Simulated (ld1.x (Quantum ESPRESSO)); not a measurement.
# Scattering properties, ultrasoft potential for curium (Cm)

* Element: curium (Cm)
* Generator: ld1.x (Quantum ESPRESSO) 7.5
* Type: ultrasoft
* Functional: PBE
* Relativity: fully relativistic
* Frozen core: [Xe] 4f14 5d10
* Valence charge: 18
* Reference configuration: 5f7 6s2 6p6 6d1 7s1.75 7p0 (charge +0.25)
* Partial waves: 6s (bound): rcut 1.70, rcutus 2.00 bohr; 7s (bound): rcut 1.70, rcutus 2.00 bohr; 6p (bound): rcut 2.65, rcutus 2.85 bohr; 7p (bound, empty): rcut 2.65, rcutus 2.85 bohr; 6d (bound): rcut 2.15, rcutus 2.80 bohr; 6d channel at 0.25 Ry: rcut 2.15, rcutus 2.80 bohr; 5f (bound): rcut 1.10, rcutus 1.30 bohr; 5f channel at 2.9 Ry: rcut 1.10, rcutus 1.30 bohr
* Local potential: all-electron potential smoothed inside 1.10 bohr (lloc = -1)
* Core correction: none
* Augmentation charge: PSQ, radius 0.75 bohr

Open shells are filled in proportion to 2j + 1 (rel_dist='average').

The phase is arctan(r·u′/u) with u = r·R(r), unwrapped; energies in Ry, scanned from -6 to 5 Ry. A pole is an energy at which the radial function vanishes at the test radius. The pseudo phase is shifted by a multiple of π to meet the all-electron one at the reference energy, and phase errors are pseudo minus all-electron; the curves can meet again beyond the range given. Levels narrower than the energy grid can be missing from the lists of poles.

| channel | radius (bohr) | reference energy (Ry) | poles, all-electron | poles, pseudo | unbroken range about the reference energy with phases within 0.05 rad | phase error 1 Ry above the reference energy (rad) |
| --- | --- | --- | --- | --- | --- | --- |
| s | 3.09 | -0.43 | -4.18, 1.74 | -4.18, 1.73 | below 4.1 | -0.001 |
| p1/2 | 3.09 | -0.20 | -2.62, 2.77 | -2.61 | -2.7 to 0.1 | +0.289 |
| p3/2 | 3.09 | -0.14 | -1.63, 3.74 | -1.63 | below 0.5 | +0.224 |
| d3/2 | 3.09 | -0.28 | 0.48 | 0.48 | the whole range | +0.001 |
| d5/2 | 3.09 | -0.23 | 0.63 | 0.63 | the whole range | +0.000 |
| f5/2 | 3.09 | -0.65 | -0.61, 3.41 | -0.61, 3.41 | the whole range | +0.000 |
| f7/2 | 3.09 | -0.55 | -0.50, 3.47 | -0.50, 3.47 | the whole range | +0.000 |

A Bessel basis up to 400 Ry misses an occupied level by 0.05 Ry, so cutoffs and ghosts were not judged. Its overlap operator is not positive definite in a basis up to 400 Ry (lowest eigenvalue s -0.15, p1/2 -0.79, p3/2 -0.51), so the file is unfit for use: the generalised eigenproblem breaks down once the basis is large enough, and its test numbers describe a broken file.

Phases in the d5/2 channel:

```
E (Ry)  all-electron  pseudo
 -6.00         1.435   1.435
 -5.48         1.428   1.428
 -4.96         1.420   1.420
 -4.44         1.411   1.410
 -3.92         1.399   1.399
 -3.40         1.384   1.384
 -2.88         1.365   1.365
 -2.36         1.338   1.338
 -1.84         1.296   1.295
 -1.32         1.217   1.216
 -0.80         1.000   0.993
 -0.28        -0.384  -0.384
  0.24        -1.413  -1.413
  0.76        -1.605  -1.605
  1.28        -1.709  -1.708
  1.80        -1.818  -1.817
  2.32        -2.015  -2.016
  2.84        -2.689  -2.707
  3.36        -4.028  -4.055
  3.88        -4.419  -4.435
  4.40        -4.553  -4.566
  4.92        -4.622  -4.635
```

Cost: the run behind this took 5.3 s of wall time on one thread (processor not recorded).
